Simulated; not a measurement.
Question: Cm LXXI, configuration [Ar] 3d8. Calculated with a radial shooting solver on a logarithmic mesh with Libxc functionals: Dirac Kohn-Sham, relativistic LDA (MacDonald-Vosko exchange, VWN5 correlation), spin-unpolarised, spherical densities, finite nucleus; open shells fill j = l - 1/2 first; Fermi nuclear charge, rms radius 5.8153 fm. Some entries of the table are withheld. Estimate them.

| orbital | occ. | eigenvalue (eV) | <1/r> (bohr^-1) | <r> (bohr) |
|---|---|---|---|---|
| 1s1/2 | 2 | -132383.1 | 131.6 | 0.01288 |
| 2s1/2 | 2 | (1) | 33.73 | (2) |
| 2p1/2 | 2 | -28362.73 | (3) | 0.04262 |
| 2p3/2 | 4 | -23664.63 | (4) | 0.05323 |
| 3s1/2 | 2 | -10761.98 | 12.62 | 0.1348 |
| 3p1/2 | 2 | -10433.53 | 12.53 | 0.1258 |
| 3p3/2 | 4 | -9260.432 | 9.927 | 0.1431 |
| 3d3/2 | 4 | (5) | (6) | 0.1223 |
| 3d5/2 | 4 | (7) | (8) | 0.1274 |

Answer: 
(1) 2s1/2 eigenvalue (eV): -29121.30
(2) 2s1/2 <r> (bohr): 0.05299
(3) 2p1/2 <1/r> (bohr^-1): 33.70
(4) 2p3/2 <1/r> (bohr^-1): 23.96
(5) 3d3/2 eigenvalue (eV): -8774.511
(6) 3d3/2 <1/r> (bohr^-1): 9.800
(7) 3d5/2 eigenvalue (eV): -8533.413
(8) 3d5/2 <1/r> (bohr^-1): 9.295

Time and hardware: the run behind this took 0.07 s of wall time on one thread (processor not recorded).
